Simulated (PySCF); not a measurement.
PySCF 2.14 calculation with shielding tensors at PBE0/pcSseg-1 (GIAO) and geometry: GFN2-xTB; in vacuum, rapidly exchanging positions averaged, non-relativistic, one computed conformer.

Scale: 1H (σref 31.72), 13C (σref 186.93) against TMS (reference shieldings calculated alike). Shifts are as computed. Against solution values, carbons near 30 ppm lie about +3 ppm off and those near 130 ppm about +5 ppm. Of 1309 compounds with measured shifts, 239 miss one by over three times the rms of a fit or turn the order of signals round; such compounds aren't used in these exercises. Groups on amide-type nitrogens are kept apart (slow C–N rotation). OH and NH positions are gas-phase values without hydrogen bonding to other molecules.

Problem. Order these molecules by the shift of their most deshielded carbon-bound hydrogen, lowest δ first.
A. CO/C(C#N)=C\[SiH3]
B. CN[Si@@H](C)/C=C(\C#N)OC
C. CN(C)C(=O)CO[SiH2]O[SiH3]
D. C#CCCC

Solution. D (2.14 ppm, hydrogen on a propargylic sp3 CH2), C (4.79 ppm, hydrogen on an sp3 CH2 bonded to O, α to a carbonyl), B (5.46 ppm, hydrogen on a β carbon of an enol-ether or enamine type C=C), A (6.12 ppm, hydrogen on a β carbon of an enol-ether or enamine type C=C).

Problem. Order these molecules by the shift of their most deshielded carbon, lowest δ first.
A. C#CCCC
B. CN[Si@@H](C)/C=C(\C#N)OC
C. CN(C)C(=O)CO[SiH2]O[SiH3]

Solution. A (89.2 ppm, alkyne carbon), B (148.7 ppm, alkene carbon bearing oxygen), C (177.2 ppm, amide carbonyl carbon).

Problem. How many 13C and 1H signals does each give (equivalence by symmetry and fast rotation, but not about amide C–N or C=N bonds)? `CN(C)C(=O)CO[SiH2]O[SiH3]`, `CN[Si@@H](C)/C=C(\C#N)OC`, `C#CCCC`, `CO/C(C#N)=C\[SiH3]`

Solution. CN(C)C(=O)CO[SiH2]O[SiH3]: 4 C, 5 H; CN[Si@@H](C)/C=C(\C#N)OC: 6 C, 6 H; C#CCCC: 5 C, 4 H; CO/C(C#N)=C\[SiH3]: 4 C, 3 H.

Cost: 4 timed runs behind this (PBE0/pcSseg-1 NMR shielding; inputs of 13 to 23 atoms) needed 12 s to 2.3 min of wall time each, on one thread of Arm Neoverse N1 (where recorded). Some hosts were shared, so the times are rough.
